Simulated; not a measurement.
The same atomization along the group B, Al, Ga, In.

Calculated with an electronic-structure code (gas phase, PBE0-D4/def2-TZVP geometries, no zero-point term in ΔE). CBS: MP2 limit from def2 TZ/QZ plus the TZ coupled-cluster correction, frozen cores. This one scheme is used for every species, atoms too. For atomizations the MP2-based limit and the directly extrapolated one differ by several kJ/mol either way, and by 10 to 25 for some Ge, Se and Sn compounds, so smaller differences from it don't rank the levels. Functionals use def2-TZVPP. No spin–orbit coupling; open shells (•) take unrestricted orbitals. Spin–orbit coupling would lower the free atoms: a little for Al, B, C, F; clearly for Ga; strongly for In. def2 core potentials past Kr. Bonds to Ga, In are less sure, by a few kJ/mol each and by 10 to 20 or more in all where they break to atoms, as the def2 sets lack core-valence functions. Scalar relativity is left out up to krypton. Each species was taken in one conformer, which may not be the lowest.

```csv
reaction,MP2/CBS(def2) (kJ/mol),PBE0-D4 (kJ/mol)
`C=CCB(F)F` → 3 C• + 2 F• + B• + 5 H•,4960,4878
`C=C[CH2][Al]([F])[F]` → 3 C• + 2 F• + Al• + 5 H•,4750,4620
`C=C[CH2][Ga]([F])[F]` → 3 C• + 2 F• + Ga• + 5 H•,4487,4369
`C=C[CH2][In]([F])[F]` → 3 C• + 2 F• + In• + 5 H•,4317,4202
```

(1) Give the CCSD(T)/CBS values in the same order. (Estimate.)

Largest T1 diagnostic: 0.018, for Al•.

## Answers

(1) Computed: 4835, 4628, 4371, 4217 kJ/mol.

Wall times of runs on species here (11 atoms): PBE0-D4/def2-TZVPP single point (4 runs), 1.4 to 3.7 s each; PBE0-D4/def2-TZVP relaxation (4 runs), 27 s to 3.1 min each; PBE0-D4/def2-TZVP vibrational analysis (4 runs), 80 s to 3.4 min each; CCSD(T)/def2-TZVPP single point (4 runs), 83 s to 6.9 min each. They ran on 4 threads of various AMD EPYC, Arm Neoverse and Intel Xeon processors. The hosts were shared with other jobs. The program was a development build.
